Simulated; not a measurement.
Program: an electronic-structure code. Geometries: PBE0-D4/def2-TZVP. ΔE: electronic, gas phase. CBS: MP2 limit from def2 TZ/QZ plus the TZ coupled-cluster correction, frozen cores. This one scheme is used for every species. Functionals use def2-TZVPP. B3LYP here is the variant with VWN-RPA as its local correlation; programs differ in this. HSE06 is defined as in plane-wave codes. Each species was taken in one conformer, which may not be the lowest.

Reaction (substitution at a C–B bond): `CBC[SiH2]O` + HCl → `O[SiH2]CCl` + `BC`

| level | ΔE (kcal/mol) | difference from CCSD(T)/CBS |
| --- | --- | --- |
| B97M-V | 24.8 | 1.9 |
| B3LYP-D4 | 22.0 | -0.9 |
| r2SCANh-D4 | 23.8 | 0.9 |
| HSE06-D4 | 23.6 | 0.7 |
| ωB97M-V | 22.9 | 0.0 |
| B2PLYP | 22.0 | -0.9 |
| revPBE | 21.8 | -1.1 |
| r2SCAN | 23.5 | 0.6 |
| B3LYP | 21.2 | -1.7 |
| r2SCAN0 | 23.6 | 0.7 |
| CAM-B3LYP | 22.0 | -0.9 |
| CCSD/def2-SVP | 24.5 | 1.6 |
| MP2/def2-TZVPP | 24.0 | 1.1 |
| SCS-MP2/def2-TZVPP | 22.3 | -0.6 |
| CCSD(T)/def2-TZVPP | 23.5 | 0.6 |
| SCS-MP2/def2-QZVPP | 22.1 | -0.8 |
| CCSD(T)/CBS | 22.9 | 0 |

Largest T1 diagnostic among the species: 0.011.

In def2-TZVPP, CCSD(T) changes the Hartree–Fock value by +3.9 kcal/mol (the triples alone add +0.1 kcal/mol) and MP2 changes it by +4.4 kcal/mol. From BLYP to BHLYP (50 % exact exchange), in def2-TZVPP and without D4, ΔE moves by +0.9 kcal/mol. Leaving LDA and LC-ωPBE aside and taking each functional with its dispersion term where it has one, the values, not all of them listed here, spread over 3.5 kcal/mol, from BLYP-D4 to B97M-V. LDA lies +2.7 kcal/mol from PBE without D4.

CCSD(T)/CBS has its own doubt, a few kJ/mol and more with outer-core shells, so smaller differences from it don't rank the levels.

Wall times of runs on species here (2 to 14 atoms): CCSD(T)/def2-SVP single point (4 runs), 0.1 to 8.5 s each; PBE0-D4/def2-TZVPP single point (4 runs), 0.2 to 4.8 s each; r2SCANh-D4/def2-TZVPP single point (4 runs), 0.6 to 7.5 s each; B97M-V/def2-TZVPP single point (4 runs), 0.7 to 13 s each; MP2/def2-QZVPP single point (2 runs), 24 to 33 s each; PBE0-D4/def2-TZVP vibrational analysis (4 runs), 1.5 s to 3 min each. They ran on 2 to 4 threads of Arm Neoverse V1 or virtual AMD Turin (where recorded). Some hosts were shared, and the program was a development build.
